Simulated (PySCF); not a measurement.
Order these species by their calculated properties.

Species are written as SMILES; each is one conformer at its optimised geometry, gas phase, non-relativistic unless stated; the electronic structure was computed with PySCF and density fitting.

The conformers computed, where there is a choice (atom-mapped SMILES and torsion angles):
- `[CH:1]#[C:2][Si@@H:3]([SiH2:4][CH3:5])[CH:6]1[CH2:7][CH2:8][CH2:9]1`: C2–Si3–Si4–C5 -59°, C2–Si3–C6–C7 -64°
- `[CH3:1][C@@:2]1([CH:3]2[CH2:4][CH2:5]2)[NH:6][C@H:7]1[CH2:8][F:9]`: C1–C2–C3–C4 86°, N6–C7–C8–F9 -104°
- `[F:1][c:2]1[cH:3][cH:4][cH:5][c:6](-[n:7]2[cH:8][cH:9][cH:10][n:11]2)[cH:12]1`: C5–C6–N7–C8 180°
- `[CH3:1][C:2]#[C:3][Si@@H:4]([SiH3:5])[SiH2:6][C@@H:7]([CH3:8])[F:9]`: C3–Si4–Si6–C7 -80°, Si4–Si6–C7–C8 -167°
- `[CH:1]#[C:2][C@H:3]([CH3:4])[CH2:5][SiH2:6][SiH2:7][CH2:8][F:9]`: C2–C3–C5–Si6 -179°, C3–C5–Si6–Si7 43°, C5–Si6–Si7–C8 65°, Si6–Si7–C8–F9 -52°
- `[CH:1]#[C:2][CH2:3][n:4]1[cH:5][p:6][c:7]([SiH3:8])[c:9]1[CH3:10]`: C2–C3–N4–C5 103°
- `[F:1]/[CH:2]=[C:3](/[SiH3:4])[CH2:5][SiH2:6][CH:7]([Cl:8])[Cl:9]`: C2–C3–C5–Si6 75°, C3–C5–Si6–C7 162°, C5–Si6–C7–Cl8 61°

Problem. Rank by dipole moment, highest first (PBE0/pcSseg-1 at GFN2-xTB geometries).
A. `[C-]#[N+]c1c(F)c(F)c(F)c(F)c1F`
B. `C#CCN1C=PC([SiH3])=C1C`
C. `FC1=CC(N2C=CC=N2)=CC=C1`
D. `C#C[Si@@H]([SiH2]C)C1CCC1`
E. `C(#C[Si@@H]([SiH3])[SiH2][C@@H](C)F)C`
F. `C[C@@]1(C2CC2)N[C@H]1CF`
G. `C#C[C@H](C)C[SiH2][SiH2]CF`

Solution. B (4.19 D), F (2.68 D), E (2.40 D), A (1.97 D), G (1.57 D), C (0.87 D), D (0.27 D).

Problem. Give the two extremes of that set in atomic units.

Solution. `C#C[Si@@H]([SiH2]C)C1CCC1`: 0.10 au; `C#CCn1cpc([SiH3])c1C`: 1.65 au.

Problem. Rank by HOMO–LUMO gap, highest first (PBE0/pcSseg-1 at GFN2-xTB geometries).
A. `[C-]#[N+]c1c(F)c(F)c(F)c(F)c1F`
B. `C#C[C@H](C)C[SiH2][SiH2]CF`
C. `F[C@H](C)[SiH2][Si@H]([SiH3])C#CC`
D. `ClC(Cl)[SiH2]C/C(=C\F)[SiH3]`

Solution. B (7.50 eV), D (7.08 eV), C (6.85 eV), A (6.14 eV).

Problem. By how much do the two ends of that ranking differ?

Solution. By 1.36 eV, between `C#C[C@H](C)C[SiH2][SiH2]CF` and `[C-]#[N+]c1c(F)c(F)c(F)c(F)c1F`.

Problem. Rank by smallest rotational constant, lowest first (GFN2-xTB).
A. `Fc1cccc(-n2cccn2)c1`
B. `C[C@@]1(C2CC2)N[C@H]1CF`
C. `C([SiH2][SiH2]C[C@H](C#C)C)F`
D. `C([SiH2]C(Cl)Cl)/C([SiH3])=C\F`

Solution. D (0.355 GHz), A (0.469 GHz), C (0.547 GHz), B (0.818 GHz).

Problem. Give the two extremes of that set in cm⁻¹.

Solution. `F/C=C(/[SiH3])C[SiH2]C(Cl)Cl`: 0.0118 cm⁻¹; `C[C@@]1(C2CC2)N[C@H]1CF`: 0.0273 cm⁻¹.

Problem. Rank by HOMO energy, highest first (PBE0/pcSseg-1 at GFN2-xTB geometries).
A. `[C-]#[N+]c1c(F)c(F)c(F)c(F)c1F`
B. `Clc1ccc(cc1)F`
C. `C#C[C@H](C)C[SiH2][SiH2]CF`
D. `C[C@@]1(C2CC2)N[C@H]1CF`
E. `C#C[Si@@H]([SiH2]C)C1CCC1`
F. `Fc1cccc(-n2cccn2)c1`

Solution. F (-6.80 eV), D (-6.98 eV), B (-7.19 eV), E (-7.46 eV), C (-7.64 eV), A (-8.33 eV).

Time and hardware: 9 timed runs behind this (PBE0/pcSseg-1 NMR shielding; inputs of 12 to 23 atoms) took 32 s to 2.6 min of wall time each (median 70 s), on one thread of various Arm Neoverse and Intel Xeon processors (where recorded). Some hosts were shared, so the times are rough.
